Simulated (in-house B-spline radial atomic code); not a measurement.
**Ionising Db⁷⁺ with different functionals**

Computed with a B-spline radial code for spherical atoms: four-component Dirac-Coulomb Hamiltonian, Fermi nucleus of rms radius 5.95995 fm, spin-restricted, spherical fractional occupations for the functionals, and exact exchange of hybrids averaged over the configuration. The ionisation energy is the difference of two self-consistent energies, [Rn] 5f12 → [Rn] 5f11, without Breit or QED terms; ε is the level of the shell that loses the electron (mean over j). The electron is taken from both j subshells in proportion to 2j + 1, so the result is a j average, not the step between ground levels.

| method | rung | ΔSCF (eV) | -ε(5f) (eV) |
| --- | --- | --- | --- |
| B3LYP | global hybrid | 129.05 | 120.71 |
| B97-1 | global hybrid | 129.07 | 120.87 |
| LC-wPBE | range-separated hybrid | 129.11 | 123.59 |
| HSE06 | range-separated hybrid | 129.09 | 121.04 |

Among the functionals, which spreads more, the ΔSCF values or the orbital energies?

The orbital energies: ΔSCF values span about 0.06 eV and the orbital energies 2.88 eV; here energy differences depend much less on the functional than eigenvalues do.

How do they compare with the NIST value?

NIST lists 126 eV ± 2.1 (tabulated theory, ground level to ground level). Errors run from +3.05 to +3.11 eV; all lie within about twice that uncertainty, so the table can't rank the methods.

Time and hardware: 4 timed runs behind this took 4.7 to 18 s of wall time each, on one thread (processor not recorded).
